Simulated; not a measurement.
`C=[CH][Al]([OH])[OH]` + CH₃OH → `C[O][Al]([OH])[OH]` + ethylene  (ligand exchange at the Al–C bond)

Isolated molecules relaxed with PBE0-D4/def2-TZVP; ΔE leaves out vibrations. CCSD(T)/CBS adds triple-zeta CCSD(T) − MP2 to the extrapolated MP2 energy (def2 sets, frozen cores). This one scheme is used for every species. DFT in def2-TZVPP. B3LYP here is the variant with VWN-RPA as its local correlation; programs differ in this. Each species was taken in one conformer, which may not be the lowest.

`C=[CH][Al]([OH])[OH]`:

Cartesian coordinates in Å:
```
C -1.219 -1.363 0.521
C -0.876 -0.523 -0.457
Al 0.606 0.707 -0.308
O 1.615 0.795 1.053
O 0.921 1.756 -1.597
H -0.679 -1.406 1.465
H -2.055 -2.054 0.438
H -1.480 -0.555 -1.364
H 1.530 0.254 1.835
H 1.636 2.389 -1.586
```

CH₃OH:

Cartesian coordinates in Å:
```
C 0.337 -0.112 -0.028
O -0.754 0.767 -0.180
H 1.206 0.377 -0.467
H 0.183 -1.065 -0.549
H 0.561 -0.322 1.026
H -1.533 0.355 0.199
```

`C[O][Al]([OH])[OH]`:

Cartesian coordinates in Å:
```
C 0.041 0.003 1.830
O -0.211 -0.586 0.586
Al -0.052 -0.078 -1.005
O -0.472 -1.105 -2.279
O 0.533 1.473 -1.327
H 0.430 1.024 1.739
H 0.774 -0.592 2.385
H -0.880 0.041 2.421
H -0.806 -1.988 -2.134
H 0.642 1.808 -2.215
```

`C=C`:

Cartesian coordinates in Å:
```
C -0.119 -0.005 -0.651
C 0.119 0.005 0.651
H 0.036 -0.894 -1.252
H -0.478 0.877 -1.170
H -0.036 0.894 1.252
H 0.478 -0.877 1.170
```

```tsv
level	ΔE (kJ/mol)
PBE0-D4	-115.4
ωB97X-V	-121.9
ωB97M-V	-120.9
PBE0	-115.8
B3LYP	-125.3
SCS-MP2/def2-TZVPP	-127.2
CCSD/def2-TZVPP	-125.6
HF/def2-QZVPP	-135.3
```

Question: What does CCSD(T)/CBS give? (Best estimate.)

Answer: The calculation gave: -122.3 kJ/mol. The listed levels differ from it by 6.9, 0.4, 1.4, 6.5, -3.0, -4.9, -3.3, -13.0 kJ/mol.

Largest T1 diagnostic among the species: 0.013.

From PBE to PBE0 (25 % exact exchange), in def2-TZVPP and without D4, ΔE moves by −3.5 kJ/mol. In def2-TZVPP, CCSD(T) changes the Hartree–Fock value by +11.3 kJ/mol (the triples alone add +2.5 kJ/mol) and MP2 changes it by +9.2 kJ/mol.

CCSD(T)/CBS has its own doubt, a few kJ/mol and more with outer-core shells, so smaller differences from it don't rank the levels.

Wall times of runs on species here (6 to 10 atoms): PBE0-D4/def2-TZVPP single point (4 runs), 0.5 to 2.6 s each on 2 to 4 threads; wB97X-V/def2-TZVPP single point (4 runs), 1.5 to 7 s each on 2 to 4 threads; wB97M-V/def2-TZVPP single point (4 runs), 2 to 10 s each on 2 to 4 threads; MP2/def2-QZVPP single point (2 runs), 19 to 24 s each on 4 threads; PBE0-D4/def2-TZVP vibrational analysis (3 runs), 12 s to 1.9 min each on 2 to 4 threads; CCSD(T)/def2-TZVPP single point (4 runs), 2.7 s to 2 min each on 2 to 4 threads. They ran on AMD EPYC 7R13 or Arm Neoverse V1 (where recorded). Some hosts were shared with other jobs. The program was a development build.
